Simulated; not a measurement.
Breaking the Be1–H2 bond and 1 like it together in BeH2 (SMILES [BeH2]) (multiplicity 1 held, fragments rigid). Energies count from the point at 1.330 Å.
Geometry at that point (charge 0, multiplicity 1):
```xyz
3

Be     0.000     0.000     0.000
H      0.000     0.000    -1.330
H      0.000     0.000     1.330
```

R- and RO- levels are restricted; in cc, def2 and unpolarised 6-31G sets they are followed outwards from rest. U- levels take the lowest unrestricted solution at each point, which mixes spins at long bonds. Active spaces are followed from a long bond inwards. Full CI gives the lowest state of the spin. Curves can end on different states.

Frozen-core correlation.

Run with Gaussian orbitals. Each number belongs to the level named beside it.

```csv
level,energy at R = 4.256 Å (kJ/mol)
R-HF/cc-pVTZ,1155.9
R-PBE/cc-pVTZ,…
U-B3LYP/cc-pVTZ,…
R-MP2/cc-pVTZ,558.0
U-MP2/cc-pVTZ,617.5
R-CCSD/cc-pVTZ,606.5
R-CCSD(T)/cc-pVTZ,558.2
"SC-NEVPT2 on CASSCF(4,4)/cc-pVTZ",598.9
FCI/cc-pVTZ,604.6
```

Restricted coupled cluster is unreliable at bonds this long: R-CCSD happens to land near full CI here, but R-CCSD(T) falls well below it (558.2 against 604.6 kJ/mol), which is a failure of the method and not the true energy of the stretched bonds.

### Question
What belongs in the gaps?

### Answer

- R-PBE/cc-pVTZ, energy at R = 4.256 Å (kJ/mol): 809.9
- U-B3LYP/cc-pVTZ, energy at R = 4.256 Å (kJ/mol): 649.0

Doubts at one or more of the structures used: a restricted determinant that unrestricted orbitals would lower (R-HF/cc-pVTZ, R-PBE/cc-pVTZ, R-MP2/cc-pVTZ, R-CCSD/cc-pVTZ, R-CCSD(T)/cc-pVTZ); a spin-contaminated determinant (U-B3LYP/cc-pVTZ, U-MP2/cc-pVTZ); other coupled-cluster roots lie near (R-CCSD/cc-pVTZ, R-CCSD(T)/cc-pVTZ); T1 above 0.05 (R-CCSD/cc-pVTZ, R-CCSD(T)/cc-pVTZ).
